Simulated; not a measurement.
Reactions of `[CH3][AlH][SiH2][SnH3]`.

Program: an electronic-structure code. Geometries: PBE0-D4/def2-TZVP. ΔE: electronic, gas phase. CCSD(T)/CBS adds triple-zeta CCSD(T) − MP2 to the extrapolated MP2 energy (def2 sets, frozen cores). This one scheme is used for every species. Functionals use def2-TZVPP. B3LYP here is the variant with VWN-RPA as its local correlation; programs differ in this. Elements past krypton have def2 core potentials. For Br, Ge, Sn outer-core shells are correlated without core-valence functions, which leaves a few kJ/mol of doubt a bond. Scalar relativity is left out up to krypton. One conformer a species, not always the lowest. Close contacts that the SMILES don't draw, and that count in the energies: F···Al 2.06 Å in `[CH3][AlH][SiH2]CF`.

```tsv
reaction	CCSD(T)/CBS(def2) (kJ/mol)
`[CH3][AlH][SiH2][SnH3]` + `[CH3][GeH2][CH3]` → `C[SiH2][SnH3]` + `[CH3][AlH][GeH2][CH3]`	-16
`[CH3][AlH][SiH2][SnH3]` + HBr → `[CH3][AlH][Br]` + `[SiH3][SnH3]`	-159
`[CH3][AlH][SiH2][SnH3]` + `CO[SiH3]` → `CO[SiH2][AlH][CH3]` + `[SiH3][SnH3]`	25
`[CH3][AlH][SiH2][SnH3]` + `[F][AlH][F]` → `[CH3][AlH][AlH][F]` + `F[SiH2][SnH3]`	?
`[CH3][AlH][SiH2][SnH3]` + `CCCl` → `[CH3][AlH][CH2]CCl` + `[SiH3][SnH3]`	?
`[CH3][AlH][SiH2][SnH3]` + `[SiH3]S` → `S[SiH2][SnH3]` + `[CH3][AlH][SiH3]`	12
`[CH3][AlH][SiH2][SnH3]` + `OCF` → `FC[O][SnH3]` + `[CH3][AlH][SiH3]`	16
`[CH3][AlH][SiH2][SnH3]` + `CF` → `[CH3][AlH][SiH2]CF` + `[SnH4]`	43
`[CH3][AlH][SiH2][SnH3]` + `[AlH3]` → `[CH3][AlH][SiH2][AlH2]` + `[SnH4]`	19
`[CH3][AlH][SiH2][SnH3]` + NH₃ → `[NH2][SnH3]` + `[CH3][AlH][SiH3]`	?
```

(1) Fill in the missing values. (An estimate is asked.)

Largest T1 diagnostic: 0.013, for `FC[O][SnH3]`.

Results:

(1) The program gave: `[CH3][AlH][SiH2][SnH3]` + `[F][AlH][F]` → `[CH3][AlH][AlH][F]` + `F[SiH2][SnH3]`: +90.6 kJ/mol; `[CH3][AlH][SiH2][SnH3]` + `CCCl` → `[CH3][AlH][CH2]CCl` + `[SiH3][SnH3]`: +24.0 kJ/mol; `[CH3][AlH][SiH2][SnH3]` + NH₃ → `[NH2][SnH3]` + `[CH3][AlH][SiH3]`: +52.4 kJ/mol.

Wall-clock times of runs on species here (2 to 14 atoms): PBE0-D4/def2-TZVPP single point (26 runs), 0.35 to 5.5 s each on 2 to 4 threads; PBE0-D4/def2-TZVP relaxation (26 runs), 1.1 s to 5.3 min each on 2 to 4 threads; CCSD(T)/def2-TZVPP single point (26 runs), 0.85 s to 17 min each on 2 to 4 threads, plus one NVIDIA H100 GPU for 2 of the runs; PBE0-D4/def2-TZVP vibrational analysis (21 runs), 3.5 s to 4.2 min each on 2 to 4 threads. They ran on various AMD EPYC, Arm Neoverse and Intel Xeon processors (where recorded). Some hosts and some GPUs were shared with other jobs. The program was a development build.
